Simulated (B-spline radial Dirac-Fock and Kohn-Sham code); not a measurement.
## Magnetic form factor of the 5f shell of Fm¹⁵⁺

System: fermium as Fm¹⁵⁺, [Xe] 4f14 5d10 5f5 6s2.

The run's input, task.json:

```json
{"items": [{
  "Z": 100,
  "q": 15,
  "cfg": [[1, 0, 2], [2, 0, 2], [2, 1, 6], [3, 0, 2], [3, 1, 6], [3, 2, 10], [4, 0, 2], [4, 1, 6], [4, 2, 10], [4, 3, 14], [5, 0, 2], [5, 1, 6], [5, 2, 10], [5, 3, 5], [6, 0, 2]],
  "A": 257,
  "rrms": 5.8852,
  "do": ["scatter"],
  "s": [0.0, 0.08, 0.1, 0.12, 0.15, 0.18, 0.22, 0.27, 0.33, 0.4, 0.49, 0.61, 0.74, 0.91, 1.11, 1.36, 1.67, 2.04, 2.5, 3.06, 3.75, 4.6, 5.63],
  "pz": [0, 0.1, 0.14, 0.19, 0.27, 0.37, 0.52, 0.72, 1.0, 1.4, 1.9, 2.7, 3.7, 5.2, 7.2, 10.0, 14.0, 19.0, 27.0, 37.0, 52.0],
  "hv_scatter": [1000, 2000, 10000, 30000, 50000, 100000, 200000, 500000]
}]}
```

Run with: `python xray_run.py task.json out`

Model: configuration-average Dirac-Fock orbitals. Program: an atomic code on a B-spline grid. ⟨j_K⟩ is the integral of the 5f radial density with the spherical Bessel function j_K(4πsr), s = sin θ/λ.

Hund's rules give S = 5/2, L = 5, J = 5/2 for 5f5, so g = 0.286, and the dipole approximation is F = ⟨j0⟩ + C₂⟨j2⟩ with C₂ = (2 − g)/g = 6.000.

```
s (Å⁻¹)     ⟨j0⟩     ⟨j2⟩    ⟨j4⟩    ⟨j6⟩  F (dipole)
      0   1.0000   0.0000  0.0000  0.0000      1.0000
   0.08   0.9618   0.0152  0.0001  0.0000      1.0528
    0.1   0.9408   0.0234  0.0002  0.0000      1.0811
   0.12   0.9158   0.0331  0.0004  0.0000      1.1144
   0.15   0.8714   0.0501  0.0010  0.0000      1.1719
   0.18   0.8196   0.0694  0.0020  0.0000      1.2359
   0.22   0.7419   0.0973  0.0042  0.0001      1.3259
   0.27   0.6354   0.1333  0.0088  0.0004      1.4352
   0.33   0.5032   0.1734  0.0175  0.0010      1.5433
    0.4   0.3559   0.2098  0.0318  0.0028      1.6145
   0.49   0.1961   0.2335  0.0554  0.0073      1.5969
   0.61   0.0532   0.2236  0.0886  0.0183      1.3950
   0.74  -0.0165   0.1759  0.1154  0.0354      1.0388
   0.91  -0.0237   0.0976  0.1243  0.0593      0.5617
   1.11   0.0085   0.0290  0.1022  0.0771      0.1823
   1.36   0.0366  -0.0045  0.0572  0.0759      0.0099
```

Radial moments of the shell: ⟨r²⟩ = 0.8253, ⟨r⁴⟩ = 1.037, ⟨r⁶⟩ = 1.833 in powers of bohr.

Values without a named source are computed, but for edge energies of neutral atoms, which are taken from tables.
